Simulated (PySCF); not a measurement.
**Atomic charges by several schemes**

Compound: C₆H₆NO₂P.
Numbering: `[CH3:1][O:2][C:3](=[O:4])[c:5]1[cH:6][n:7][cH:8][cH:9][p:10]1` (hydrogens: H11, H12, H13 on C1; H14 on C6; H15 on C8; H16 on C9)

Cartesian coordinates in Å at the GFN2-xTB level; atoms count from 1:
```xyz
16
C6H6NO2P angstrom
C      3.1679    0.7996   -0.0444
O      1.7560    0.7441   -0.1531
C      1.1624   -0.3851    0.2729
O      1.7558   -1.3269    0.7310
C     -0.2946   -0.2708    0.0868
C     -1.1220   -1.3233    0.4586
N     -2.4334   -1.3645    0.3540
C     -3.0929   -0.3315   -0.1486
C     -2.5546    0.8555   -0.6051
P     -0.8560    1.2307   -0.6062
H      3.4703    0.6945    0.9997
H      3.4670    1.7690   -0.4342
H      3.6228   -0.0057   -0.6251
H     -0.6583   -2.2092    0.8796
H     -4.1681   -0.4762   -0.1874
H     -3.2298    1.6087   -0.9900
```

Density: PBE0/pcSseg-1 (PySCF); schemes: Mulliken, IAO, Hirshfeld and ESP-fitted. The structure is a single GFN2-xTB conformer in the gas phase; no vibrational or solvent corrections.

Atoms with like bonding are taken together and averaged. Which atoms carry the lowest charge in the Mulliken, IAO, Hirshfeld and ESP-fitted schemes?

The schemes don't all agree: Mulliken C5 (-0.681); IAO O4 (-0.459); Hirshfeld O4 (-0.248); ESP-fitted O4 (-0.520).

For which atoms does the sign change between the 4 schemes (beyond +0.03 e in one, beyond −0.03 e in another)?

P10. Atomic charges aren't observables, and each scheme defines them in its own way.

Give the atomic charges in each scheme.

In e; atoms taken as equivalent share a row and are averaged (×n: the atom named and its like, n in all):

| atom | environment | Mulliken | IAO | Hirshfeld | ESP-fitted |
| --- | --- | --- | --- | --- | --- |
| C1 | methoxy carbon | -0.020 | -0.214 | -0.033 | -0.249 |
| O2 | ester single-bonded oxygen | -0.500 | -0.340 | -0.094 | -0.254 |
| C3 | ester carbonyl carbon | +0.639 | +0.513 | +0.195 | +0.642 |
| O4 | ester carbonyl oxygen | -0.400 | -0.459 | -0.248 | -0.520 |
| C5 | substituted aromatic carbon | -0.681 | -0.316 | -0.088 | -0.124 |
| C6 | aromatic CH next to a ring nitrogen | +0.278 | +0.028 | +0.035 | +0.296 |
| N7 | pyridine-type nitrogen | -0.399 | -0.273 | -0.153 | -0.514 |
| C8 | aromatic CH next to a ring nitrogen | +0.145 | +0.017 | +0.031 | +0.201 |
| C9 | aromatic CH carbon | -0.433 | -0.415 | -0.112 | -0.102 |
| P10 | phosphorus bonded to 2 C | +0.624 | +0.475 | +0.151 | -0.048 |
| H11/H12/H13 | methyl hydrogen | +0.124 | +0.158 | +0.053 | +0.144 |
| H14 | aromatic hydrogen | +0.122 | +0.176 | +0.054 | +0.058 |
| H15 | aromatic hydrogen | +0.115 | +0.161 | +0.055 | +0.073 |
| H16 | aromatic hydrogen | +0.137 | +0.171 | +0.050 | +0.109 |

Mean size of the charges over all atoms: Mulliken 0.304 e, IAO 0.252 e, ESP-fitted 0.226 e, Hirshfeld 0.091 e. Each set sums to the total charge, 0, to within 0.001 e. The Mulliken scheme gives each basis function's population to the atom it is centred on and halves the overlap population of two atoms between them. The ESP scheme is a least-squares fit of atom-centred charges to the potential on four shells outside the van der Waals surface, with the total charge fixed.

How closely do the schemes follow one another over all atoms?

Correlation coefficient and root-mean-square difference: IAO with Hirshfeld 0.96, 0.190 e; Mulliken with IAO 0.93, 0.146 e; Mulliken with Hirshfeld 0.90, 0.277 e; Hirshfeld with ESP-fitted 0.85, 0.201 e; IAO with ESP-fitted 0.77, 0.198 e; Mulliken with ESP-fitted 0.73, 0.253 e.

Sum the charges by element, for elements with more than one atom.

```
element  atoms  Mulliken     IAO  Hirshfeld  ESP-fitted
      C      6    -0.072  -0.387     +0.028      +0.664
      O      2    -0.901  -0.798     -0.343      -0.774
      H      6    +0.748  +0.982     +0.317      +0.671
```

How many electrons does the Hirshfeld scheme count on C1?

Z − q = 6 − (-0.033) = 6.033.

Cost: the PBE0/pcSseg-1 NMR shielding run behind this (16 atoms in its input) needed 2.1 min of wall time on one thread (processor not recorded).
